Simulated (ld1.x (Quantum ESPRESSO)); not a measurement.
Pseudopotential generation for osmium (Os): PAW, PBE, fully relativistic.

| Property | Result |
| --- | --- |
| Element | osmium (Os) |
| Generator | ld1.x (Quantum ESPRESSO) 7.5 |
| Type | PAW |
| Functional | PBE |
| Relativity | fully relativistic |
| Frozen core | [Xe] 4f14 |
| Valence charge | 8 |
| Reference configuration | 5d6 6s2 6p0 |
| Partial waves | 6s (bound): rcut 1.90, rcutus 2.50 bohr; 6s channel at -0.1 Ry: rcut 1.90, rcutus 2.50 bohr; 6p (bound, empty): rcut 2.95, rcutus 3.10 bohr; 6p channel at 0.2 Ry: rcut 2.95, rcutus 3.10 bohr; 5d (bound): rcut 1.35, rcutus 1.55 bohr; 5d channel at 4.7 Ry: rcut 1.35, rcutus 1.55 bohr |
| Local potential | all-electron potential smoothed inside 1.85 bohr (lloc = -2) |
| Core correction | Bessel-smoothed model core inside 1.40 bohr |
| Augmentation charge | PSQ, radius 1.05 bohr |

Open shells are filled in proportion to 2j + 1 (rel_dist='average').

All-electron outer shells of the reference configuration (PBE, scalar-relativistic, ld1.x):

```tsv
shell	level (eV)	outermost node (bohr)	outermost maximum (bohr)
4f	-51.98	–	0.40
5p	-50.84	0.55	1.03
5d	-6.25	0.60	1.36
6s	-6.15	1.20	2.48
6p	-1.27	1.44	3.56
```

What the tests gave:

- Configuration tests: test run stopped at test 6 of 7 (negative rho)
- Density cutoff estimated by the generator: 351 Ry

The ghost test of this file was not conclusive.

Generation and tests took about 3.4 s on one core of a shared server CPU.
